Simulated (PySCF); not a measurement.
**Telling isomers of C8H12P2 apart by NMR**

Computational details: structure optimised with GFN2-xTB, shielding tensors at PBE0/pcSseg-1 (GIAO), in PySCF 2.14 (non-relativistic, one computed conformer, no solvent model, one averaged value for each set of equivalent atoms).

Shifts are taken against calculated references (same method and geometry level): TMS for ¹H, ¹³C. Splittings of carbon signals by F and P are missing where no couplings were computed. Where no couplings were computed, multiplicities follow the n + 1 count of equivalent neighbours, and m marks all less simple cases (inequivalent or close neighbours, rings, F or P nearby). Shifts are as computed. Against solution values, carbons near 30 ppm lie about +3 ppm off and those near 130 ppm about +5 ppm. Of 1211 compounds with measured shifts, 218 miss one by over three times the rms of a fit or turn the order of signals round; such compounds aren't used in these exercises.

(1) Tabulate the signals of `CC(C)(C)c1ccpcp1`, `Cc1pcc(C(C)C)cp1`, `Cc1cc(C(C)C)pcp1`, `Cc1cpc(C(C)C)pc1` and their relative energies.

(2) What is the quickest way to tell Cc1pcc(C(C)C)cp1 from Cc1cc(C(C)C)pcp1?

(3) What is the quickest way to tell CC(C)(C)c1ccpcp1 from Cc1cc(C(C)C)pcp1?

(4) What is the quickest way to tell Cc1cc(C(C)C)pcp1 from Cc1cpc(C(C)C)pc1?

Results:

(1) 
| SMILES | carbon types | δC | δH | E rel. (kcal/mol) |
| --- | --- | --- | --- | --- |
| CC(C)(C)c1ccpcp1 | 2×C 3×CH 3×CH3 | 195.8, 194.0, 161.4, 137.3, 41.5, 34.8 | 10.94 (m, 1H), 9.37 (m, 1H), 8.66 (m, 1H), 1.56 (s, 9H) | 2.8 |
| Cc1pcc(C(C)C)cp1 | 2×C 3×CH 3×CH3 | 215.6, 161.0, 156.1, 45.9, 30.6, 27.0 | 9.09 (m, 2H), 3.38 (m, 3H), 2.80 (sept, 1H), 1.35 (d, 6H) | 0.3 |
| Cc1cc(C(C)C)pcp1 | 2×C 3×CH 3×CH3 | 195.6, 194.7, 180.0, 140.6, 47.9, 32.5, 29.8 | 10.80 (m, 1H), 8.25 (m, 1H), 3.06 (m, 3H), 2.90 (m, 1H), 1.65 (d, 6H) | 0.0 |
| Cc1cpc(C(C)C)pc1 | 2×C 3×CH 3×CH3 | 231.2, 162.5, 146.2, 45.9, 34.2, 30.8 | 9.04 (m, 2H), 3.58 (m, 1H), 2.75 (s, 3H), 1.67 (d, 6H) | 0.0 |

Energies are electronic energies at PBE0/pcSseg-1 on these geometries, without zero-point or thermal terms, each for the one conformer computed, which needn't be the lowest.

(2) Count the carbon signals: 6 against 7. The first has a substituted aromatic carbon (C) at 156.1 ppm, the second an aromatic CH at 195.6 ppm. Their most deshielded carbons lie at 215.6 and 195.6 ppm. In the proton spectra the most deshielded non-exchanging signals are 9.09 (m, 2H) and 10.80 (m, 1H).

(3) Count the carbon signals: 6 against 7. The first has a quaternary sp3 carbon on an aromatic ring (C) at 41.5 ppm, the second an sp3 CH on an aromatic ring at 47.9 ppm. Their most deshielded carbons lie at 195.8 and 195.6 ppm.

(4) Count the carbon signals: 7 against 6. The first has a substituted aromatic carbon (C) at 194.7 ppm, the second a substituted aromatic carbon (C) at 231.2 ppm. Their most deshielded carbons lie at 195.6 and 231.2 ppm. In the proton spectra the most deshielded non-exchanging signals are 10.80 (m, 1H) and 9.04 (m, 2H).

Cost: 4 timed runs behind this (PBE0/pcSseg-1 NMR shielding; inputs of 22 atoms) needed 44 s to 4.5 min of wall time each, on one thread of Intel Xeon 6975P-C (where recorded). Some hosts were shared with other jobs, which can slow a run.
